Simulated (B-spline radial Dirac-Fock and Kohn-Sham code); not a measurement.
**Photoemission from At⁺ at 13600 eV, detector at θ = 30°, φ = 0°**

System: At⁺, configuration 1s2 2s2 2p6 3s2 3p6 3d10 4s2 4p6 4d10 4f14 5s2 5p6 5d10 6s2 6p4. Method: Dirac-Hartree-Slater photoionisation with a Latter tail; cross sections with all multipoles, angular parameters from the dipole term and its interference with E2. Computed with a radial finite-basis atomic code. Thresholds are orbital energies of the model. For linearly polarised light dσ/dΩ = σ/(4π) [1 + β P₂(cos θ) + (δ + γ cos²θ) sin θ cos φ], with θ from the polarisation vector and φ the angle between the beam and the projection of the electron momentum on the plane normal to the polarisation. The dipole factor is 1 + βP₂ and the non-dipole term is the rest of the bracket. Open shells are filled statistically over j.

```
subshell  threshold (eV)  σ (kb)     β      γ       δ  dipole factor  non-dipole term  dσ/dΩ (kb/sr)
      3s          4295.6    2.71  1.90  -0.18  -0.005          2.190           -0.069          0.457
   3p1/2          4002.0    3.43  1.57   0.52   0.011          1.980           +0.202          0.595
   3p3/2          3407.7    5.53  1.71   0.71   0.039          2.069           +0.285           1.04
   3d3/2          2920.6    2.55  1.24   1.72   0.200          1.774           +0.746          0.512
   3d5/2          2794.9    3.21  1.08   1.70   0.233          1.675           +0.753          0.620
      4s          1031.1   0.752  1.91  -0.18  -0.005          2.192           -0.070          0.127
   4p1/2           900.4   0.846  1.58   0.73   0.008          1.986           +0.278          0.153
   4p3/2           751.0    1.33  1.73   0.91   0.033          2.078           +0.358          0.258
   4d3/2           536.3   0.572  1.22   1.81   0.182          1.762           +0.768          0.115
   4d5/2           508.2   0.714  1.04   1.75   0.222          1.650           +0.766          0.137
   4f5/2           226.9  0.0534  0.67   1.86   0.527          1.419           +0.960         0.0101
   4f7/2           220.1  0.0637  0.64   1.80   0.552          1.400           +0.952         0.0119
      5s           205.6   0.176  1.91  -0.17  -0.005          2.193           -0.065         0.0298
   5p1/2           158.1   0.178  1.58   0.78   0.007          1.986           +0.295         0.0323
   5p3/2           127.0   0.271  1.73   0.95   0.032          2.079           +0.373         0.0529
   5d3/2           58.28  0.0869  1.21   1.82   0.179          1.759           +0.772         0.0175
   5d5/2           54.05   0.107  1.03   1.75   0.220          1.644           +0.768         0.0205
      6s           31.60  0.0288  1.91  -0.16  -0.005          2.193           -0.064        0.00488
   6p1/2           20.18  0.0150  1.58   0.79   0.007          1.986           +0.298        0.00273
   6p3/2           16.42  0.0208  1.73   0.96   0.032          2.080           +0.376        0.00406
```
